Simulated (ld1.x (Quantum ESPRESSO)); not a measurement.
## antimony (Sb): PAW pseudisation with LDA (PZ), scalar-relativistic reference atom.

| Quantity | Value |
| --- | --- |
| Element | Sb (Z = 51) |
| Generator | ld1.x (Quantum ESPRESSO) 7.5 |
| Type | PAW |
| Functional | LDA (PZ) |
| Relativity | scalar-relativistic |
| Frozen core | [Kr] 4d10 |
| Valence charge | 5 |
| Reference configuration | 5s2 5p3 |
| Partial waves | 5s (bound): rcut 1.50, rcutus 1.95 bohr; 5s channel at 1.9 Ry: rcut 1.50, rcutus 1.95 bohr; 5p (bound): rcut 1.45, rcutus 1.85 bohr; 5p channel at 4.45 Ry: rcut 1.45, rcutus 1.85 bohr; 5d channel at 0.35 Ry: rc 1.65 bohr |
| Local potential | the d channel |
| Core correction | a·sin(br)/r model core, default radius (ld1.x builds one for every PAW set, though the input has nlcc=.false.) |
| Augmentation charge | PSQ, radius 1.50 bohr |

(1) Is a potential produced?

Answers

(1) No. ld1.x (Quantum ESPRESSO) 7.5 stopped with "new_paw_hamiltonian: negative rho": the spherical valence density built from the smooth waves and the augmentation charge turned negative at some radius.

The run behind this lasted 0.15 s of wall time on one thread (processor not recorded).
